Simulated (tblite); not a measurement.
C₃HF₂N₂O₂ (doublet state).
Numbering: `[F:1][CH:2]([F:3])[O:4][c:5]1[n:6][c:7][n:8][o:9]1` (hydrogens: H10 on C2)
Bond orders are those of one Lewis drawing.

Computed with GFN2-xTB (tblite), gas phase: L-BFGS steps from a force-field or distance-geometry start until the largest atomic force falls under 0.01 eV/Å.

At the end of the run (lengths in Å): C7–N8 1.278, N6–C7 1.341, C5–O9 1.329, C2–O4 1.384, C2–F3 1.340, F1–C2 1.330, C2–H10 1.103, C2–O4–C5 116.1°, O4–C5–O9 118.1°, F3–C2–O4 109.8°, O4–C5–N6 127.9°, F1–C2–O4–C5 -153°, C2–O4–C5–N6 5°, H10–C2–O4–C5 -32°.

**Question.** These geometries were met on the way; a selection of coordinates is given. Order them by energy above the end point, lowest first.
A. C7–N8 1.278, N6–C7 1.341, C5–O9 1.328, C2–O4 1.383, C2–F3 1.339, F1–C2 1.328, C2–H10 1.101, C2–O4–C5 115.6°, O4–C5–O9 118.2°, F3–C2–O4 109.7°, O4–C5–N6 127.7°, F1–C2–O4–C5 -169°, C2–O4–C5–N6 8°, H10–C2–O4–C5 -47°
B. C7–N8 1.278, N6–C7 1.340, C5–O9 1.329, C2–O4 1.385, C2–F3 1.339, F1–C2 1.328, C2–H10 1.104, C2–O4–C5 115.3°, O4–C5–O9 118.5°, F3–C2–O4 110.2°, O4–C5–N6 127.5°, F1–C2–O4–C5 -163°, C2–O4–C5–N6 4°, H10–C2–O4–C5 -41°
C. C7–N8 1.341, N6–C7 1.379, C5–O9 1.363, C2–O4 1.413, C2–F3 1.356, F1–C2 1.342, C2–H10 1.105, C2–O4–C5 112.3°, O4–C5–O9 115.6°, F3–C2–O4 108.3°, O4–C5–N6 129.4°, F1–C2–O4–C5 -169°, C2–O4–C5–N6 8°, H10–C2–O4–C5 -48°
D. C7–N8 1.280, N6–C7 1.339, C5–O9 1.332, C2–O4 1.389, C2–F3 1.341, F1–C2 1.328, C2–H10 1.110, C2–O4–C5 114.9°, O4–C5–O9 117.8°, F3–C2–O4 108.9°, O4–C5–N6 128.5°, F1–C2–O4–C5 -168°, C2–O4–C5–N6 8°, H10–C2–O4–C5 -47°
E. C7–N8 1.264, N6–C7 1.351, C5–O9 1.333, C2–O4 1.393, C2–F3 1.343, F1–C2 1.328, C2–H10 1.115, C2–O4–C5 114.5°, O4–C5–O9 117.7°, F3–C2–O4 108.8°, O4–C5–N6 128.5°, F1–C2–O4–C5 -168°, C2–O4–C5–N6 8°, H10–C2–O4–C5 -47°

**Answer.** B (0.003 eV), A (0.007 eV), D (0.013 eV), E (0.027 eV), C (0.213 eV).

```json
{"step": "21", "E above end (eV)": "0.003", "rms distance from the end, all atoms (Å)": "0.089", "largest force (eV/Å)": "0.039", "rms shift of all bonds from the end (Å)": "0.001"}
{"step": "5", "E above end (eV)": "0.007", "rms distance from the end, all atoms (Å)": "0.130", "largest force (eV/Å)": "0.109", "rms shift of all bonds from the end (Å)": "0.001"}
{"step": "2", "E above end (eV)": "0.013", "rms distance from the end, all atoms (Å)": "0.131", "largest force (eV/Å)": "0.238", "rms shift of all bonds from the end (Å)": "0.004"}
{"step": "1", "E above end (eV)": "0.027", "rms distance from the end, all atoms (Å)": "0.132", "largest force (eV/Å)": "1.003", "rms shift of all bonds from the end (Å)": "0.008"}
{"step": "0", "E above end (eV)": "0.213", "rms distance from the end, all atoms (Å)": "0.134", "largest force (eV/Å)": "3.163", "rms shift of all bonds from the end (Å)": "0.028"}
```

Rows stand in the order of the answer.

Cost: the GFN2-xTB geometry optimisation behind this (10 atoms in its input) took 0.15 s on one thread of AMD EPYC 9R45, with a peak memory of 0.18 GiB. The host was shared with other jobs, which can slow a run.
